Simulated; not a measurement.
Reactions of `O[B](O[SiH3])[AlH][F]`.

Gas-phase electronic energies from the program, PBE0-D4/def2-TZVP geometries. CCSD(T)/CBS adds triple-zeta CCSD(T) − MP2 to the extrapolated MP2 energy (def2 sets, frozen cores). This one scheme is used for every species, atoms too. Functionals use def2-TZVPP. B3LYP here is the variant with VWN-RPA as its local correlation; programs differ in this. Open shells (•) are unrestricted, without spin–orbit coupling. Spin–orbit coupling would lower the free atoms: a little for Al, B, F, O, Si. For Br outer-core shells are correlated without core-valence functions, so the limit isn't a true one: a few kJ/mol of doubt a bond, and 10 to 20 or more in all where bonds break to atoms. Scalar relativity is left out up to krypton. One conformer a species, not always the lowest.

```csv
reaction,CCSD(T)/CBS(def2) (kcal/mol)
`O[B](O[SiH3])[AlH][F]` + H–F → `O[B](F)[AlH][F]` + `O[SiH3]`,-4.0
`O[B](O[SiH3])[AlH][F]` + Br₂ → `OB(Br)O[SiH3]` + `[F][AlH][Br]`,-90.3
`O[B](O[SiH3])[AlH][F]` + CH₃OH → `COB(O)O[SiH3]` + `[F][AlH2]`,?
`O[B](O[SiH3])[AlH][F]` + H₂O → `OB(O)O[SiH3]` + `[F][AlH2]`,-38.4
`O[B](O[SiH3])[AlH][F]` + HBr → `OB(Br)O[SiH3]` + `[F][AlH2]`,?
`O[B](O[SiH3])[AlH][F]` + HCl → `OB(Cl)O[SiH3]` + `[F][AlH2]`,-29.1
`O[B](O[SiH3])[AlH][F]` + H–F → `OB(F)O[SiH3]` + `[F][AlH2]`,-41.9
`O[B](O[SiH3])[AlH][F]` + H₂ → `O[BH][AlH][F]` + `O[SiH3]`,28.2
`O[B](O[SiH3])[AlH][F]` → Al• + B• + F• + 5 H• + 2 O• + Si•,?
`O[B](O[SiH3])[AlH][F]` → `[F][AlH]`• + `O[B]O[SiH3]`•,78.4
```

Problem. Fill in the missing values. (Estimate.)

Solution. Computed: `O[B](O[SiH3])[AlH][F]` + CH₃OH → `COB(O)O[SiH3]` + `[F][AlH2]`: -36.7 kcal/mol; `O[B](O[SiH3])[AlH][F]` + HBr → `OB(Br)O[SiH3]` + `[F][AlH2]`: -28.1 kcal/mol; `O[B](O[SiH3])[AlH][F]` → Al• + B• + F• + 5 H• + 2 O• + Si•: +982.7 kcal/mol.

Largest T1 diagnostic: 0.018, for Al•.

Wall times of runs on species here (2 to 13 atoms): PBE0-D4/def2-TZVPP single point (20 runs), 0.05 to 6 s each on 2 to 4 threads, plus one NVIDIA H100 GPU for one of the runs; PBE0-D4/def2-TZVP vibrational analysis (19 runs), 0.15 s to 4.2 min each on 2 to 4 threads, plus one NVIDIA H100 GPU for one of the runs. They ran on various AMD EPYC, Arm Neoverse and Intel Xeon processors (where recorded). Some hosts and some GPUs were shared, so the times are rough. The program was a development build.
